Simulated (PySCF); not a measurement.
A GIAO shielding run with PySCF 2.14.0 with density-fitted response routines (density fitting, non-relativistic, gas phase) on `CN1[SiH2]C(=O)[SiH2][C@H]1[SiH3]`, C$_{3}$H$_{11}$NOSi$_{3}$:

```
$ OMP_NUM_THREADS=1 python probes_run.py task.json out

{"job": {"kind": "nmr", "xc": "PBE0", "basis": "pcSseg-1"}, "charge": 0, "multiplicity": 1}
C     -1.676450    -0.548380     1.249076
N     -0.416571    -0.559399     0.556512
Si     0.021256    -1.878781    -0.445663
C      1.786567    -1.250015    -0.874157
O      2.583846    -1.834787    -1.574883
Si     2.058907     0.467090    -0.039772
C      0.222145     0.750323     0.427618
Si    -0.702472     1.936559    -0.763381
H     -2.469070    -0.076953     0.657232
H     -1.585291    -0.002610     2.192398
H     -1.974200    -1.572296     1.464926
H     -0.755004    -2.076103    -1.681034
H     -0.000043    -3.100301     0.360499
H      2.593356     1.489578    -0.935977
H      2.901879     0.316388     1.149425
H      0.194256     1.215010     1.423579
H     -0.814426     1.300609    -2.076523
H     -2.043437     2.253112    -0.261666
H      0.064949     3.180208    -0.835669
```

Hardware: 1 thread of an AMD EPYC, shared host. The job also computes population analyses, field gradients, ring-centre shieldings.

(1) How large is the calculation?

(2) How long does it take, and how much memory does it need?

## Answers

(1) 86 electrons, 212 basis functions and 1167 auxiliary functions.

(2) 100 s of wall time, with 14 SCF cycles and 5 response iterations; peak memory 0.97 GiB. Times on a shared host scatter by some tens of per cent.
